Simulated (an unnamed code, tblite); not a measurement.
Cost and result up the ladder for Ga6P5H18⁻, a cluster cut from wurtzite GaP (hydrogen-capped) (29 atoms). Total charge -1; singlet. Geometry: PBE-D4/def2-SVP.

```
atom   x (Å)   y (Å)   z (Å)
 Ga1  -1.989   1.737   1.418
  P2  -2.188  -0.388   0.276
  P3  -0.359   1.904  -2.106
 Ga4  -1.531  -0.193  -1.980
 Ga5  -1.276  -2.400   1.267
  P6   0.272  -1.764  -2.240
  P7   0.408   1.911   1.506
 Ga8   1.373   2.679  -0.537
 Ga9   1.611   0.179   2.677
 P10   1.042  -1.768   1.370
Ga11   2.184  -2.013  -0.711
 H12  -2.562   2.858   0.433
 H13  -2.595   1.590   2.877
 H14  -3.595  -0.626   0.137
 H15  -1.404   2.876  -2.178
 H16   0.103   2.026  -3.458
 H17  -2.612  -0.336  -3.133
 H18  -1.877  -2.568   2.726
 H19  -1.453  -3.576   0.199
 H20  -0.388  -3.023  -2.388
 H21   0.728  -1.631  -3.593
 H22   0.594   3.062   2.341
 H23   1.313   4.265  -0.655
 H24   2.661   1.885  -0.990
 H25   0.968   0.015   4.123
 H26   3.172   0.453   2.530
 H27   1.614  -2.847   2.121
 H28   3.115  -0.795  -1.090
 H29   2.670  -3.510  -0.943
```

The unnamed code on 2 threads of AMD EPYC 7R13 on a shared host and a share (18 GiB) of an NVIDIA H100 80GB HBM3; xTB runs through tblite. Times are rough, summed over both states, and most runs start from the orbitals of an earlier one. PBE0-D4/def2-TZVP serves as the yardstick here, not as an exact answer. The other state is a triplet.

The xTB rows come from tblite. Single mean-field runs in def2-TZVP are fitted with def2-universal-jkfit. HOMO above LUMO, or a gap near zero within one spin, warns that the state may not be the lowest or that an electron is smeared out.

xTB has no spin-polarisation term.

```csv
level,functions,wall time,vertical triplet (eV),difference from PBE0-D4/def2-TZVP (eV),remarks
GFN2-xTB,117,–,4.00,-0.94,–
GFN1-xTB,135,–,4.81,-0.13,–
PBE-D4/def2-TZVP,581,25 s,4.28,-0.66,"HOMO above zero (triplet), gap within one spin near zero (triplet)"
PBE0-D4/def2-TZVP (with forces),581,33 s,4.94,0.00,HOMO above zero (triplet)
```
